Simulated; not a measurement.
Basis sets compared for Be(OMe)2 (C2H6BeO2). Total charge 0; singlet. Geometry r2SCAN-D4/def2-SVP. The program on 4 threads of Arm Neoverse V1 on a shared host; times are rough, and most runs start from earlier orbitals.

Cartesian coordinates in Å:
```
Be 0.008 -0.014 -0.010
O -1.268 -0.500 -0.314
C -2.533 -0.958 -0.597
H -2.695 -1.051 -1.688
H -3.310 -0.274 -0.204
H -2.712 -1.954 -0.149
O 1.285 0.469 0.291
C 2.530 0.962 0.600
H 2.688 1.968 0.165
H 3.333 0.305 0.212
H 2.673 1.048 1.694
```

Binding counts from free atoms (Be singlet, O triplet, C triplet, H doublet) in the same basis, without a counterpoise term.

```tsv
level	functions	energy (Eh)	HOMO (eV)	LUMO (eV)	binding per atom (eV)	wall time
HF/STO-3G	31	-240.5453	-8.28	9.97	3.44	0.15 s
HF/6-31G	57	-243.6029	-11.30	4.60	2.80	0.2 s
PBE-D4/def2-SVP	95	-244.6165	-5.92	-0.23	4.16	0.65 s
PBE-D4/def2-TZVP (with forces)	179	-244.8994	-6.10	-0.61	4.11	1.4 s
r2SCAN-D4/def2-TZVP	179	-245.0652	-6.41	-0.03	4.04	2.6 s
PBE0-D4/def2-SVP	95	-244.6360	-7.49	0.52	4.07	0.7 s
PBE0-D4/def2-TZVP	179	-244.9164	-7.63	0.02	4.02	1.6 s
```

Question: Estimate the rows for PBE-D4/def2-TZVPD, r2SCAN-D4/def2-TZVPD, PBE0-D4/def2-TZVPD.

Answer: 
| level | functions | energy (Eh) | HOMO (eV) | LUMO (eV) | binding per atom (eV) | wall time |
| --- | --- | --- | --- | --- | --- | --- |
| PBE-D4/def2-TZVPD | 230 | -244.9035 | -6.15 | -0.70 | 4.12 | 2 s |
| r2SCAN-D4/def2-TZVPD | 230 | -245.0684 | -6.45 | -0.11 | 4.05 | 3.8 s |
| PBE0-D4/def2-TZVPD | 230 | -244.9200 | -7.67 | -0.09 | 4.03 | 2.5 s |
